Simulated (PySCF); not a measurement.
Screening by computed properties: pick the candidate that meets the target.

All species are isolated and taken at one optimised geometry, non-relativistic unless stated. Electronic properties by PySCF.

The conformers computed, where there is a choice (atom-mapped SMILES and torsion angles):
- `[CH3:1][S:2][AlH2-:3][S+:4]([CH3:5])[CH3:6]`: C1–S2–Al3–S4 100°, S2–Al3–S4–C5 -49°
- `[CH3:1][CH2:2][O:3][GeH2:4][NH2:5]`: C1–C2–O3–Ge4 178°, C2–O3–Ge4–N5 -179°, H–N5–Ge4–O3 63°, H–N5–Ge4–O3 -64°
- `[CH3:1][CH:2]([CH3:3])[O:4][B:5]1[O:6][CH2:7][CH2:8][O:9]1`: C1–C2–O4–B5 154°, C2–O4–B5–O6 -2°
- `[PH3+:1][SiH2:2][SH:3]`: H–S3–Si2–P1 89°

**Question.** Wanted: static isotropic polarisability between 74 au and 92 au (CAM-B3LYP/def2-SVPD) and lowest singlet excitation above 7 eV (TDDFT CAM-B3LYP/def2-SVPD), at PBE0-D3(BJ)/def2-SVP geometries. Which candidate meets both?
A. `CC[O][GeH2][NH2]`
B. `C#C[C@@H]1C[C@]12C[C@@H]2F`
C. `C[S][AlH2-][S+](C)C`
D. `B1(OCCO1)OC(C)C`
E. `[CH3][Al]1([CH3])[O]C=CC=[O]->1`
F. `C1SCSCS1`

**Answer.** D. Computed values:
| species | static isotropic polarisability | lowest singlet excitation |
| --- | --- | --- |
| CC[O][GeH2][NH2] | 69.2 au | 6.77 eV |
| C#C[C@@H]1C[C@]12C[C@@H]2F | 78.1 au | 6.22 eV |
| B1(OCCO1)OC(C)C | 81.7 au | 7.18 eV |
| [CH3][Al]1([CH3])[O]C=CC=[O]->1 | 90.2 au | 4.28 eV |
| C1SCSCS1 | 94.2 au | 5.15 eV |
| C[S][AlH2-][S+](C)C | 110.5 au | 5.60 eV |

**Question.** Wanted: HOMO energy between -12 eV and -9.2 eV (CAM-B3LYP/def2-SVPD) and electronic spatial extent ⟨r²⟩ about the centre of nuclear charge above 1200 bohr² (CAM-B3LYP/def2-SVPD), at PBE0-D3(BJ)/def2-SVP geometries. Which candidate meets both?
A. `CC(OB1OCCO1)C`
B. `C1SCSCS1`
C. `CC[O][GeH2][NH2]`
D. `C[S][AlH2-][S+](C)C`
E. `[PH3+][SiH2]S`

**Answer.** A. Computed values:
```csv
species,HOMO energy,electronic spatial extent ⟨r²⟩ about the centre of nuclear charge
[PH3+][SiH2]S,-13.68 eV,611 bohr²
CC(OB1OCCO1)C,-9.39 eV,1473 bohr²
CC[O][GeH2][NH2],-9.06 eV,921 bohr²
C1SCSCS1,-7.94 eV,979 bohr²
C[S][AlH2-][S+](C)C,-7.68 eV,1331 bohr²
```

**Question.** Wanted: HOMO–LUMO gap above 9 eV (CAM-B3LYP/def2-SVPD) and dipole moment below 1 D (CAM-B3LYP/def2-SVPD), at PBE0-D3(BJ)/def2-SVP geometries. Which candidate meets both?
A. `CC[O][GeH2][NH2]`
B. `C#C[C@@H]1C[C@]12C[C@@H]2F`
C. `C1SCSCS1`
D. `C[S][AlH2-][S+](C)C`

**Answer.** A. Computed values:
```
                   species  HOMO–LUMO gap  dipole moment
       C[S][AlH2-][S+](C)C        8.42 eV         4.37 D
                  C1SCSCS1        8.73 eV         2.16 D
C#C[C@@H]1C[C@]12C[C@@H]2F        9.95 eV         1.97 D
          CC[O][GeH2][NH2]       10.11 eV         0.35 D
```

Timing: 7 timed runs behind this (TDDFT CAM-B3LYP/def2-SVPD; inputs of 9 to 20 atoms) needed 25 s to 10 min of wall time each (median 91 s), on one thread of Arm Neoverse V1 or Arm Neoverse V2 (where recorded). Some hosts were shared with other jobs, which can slow a run.
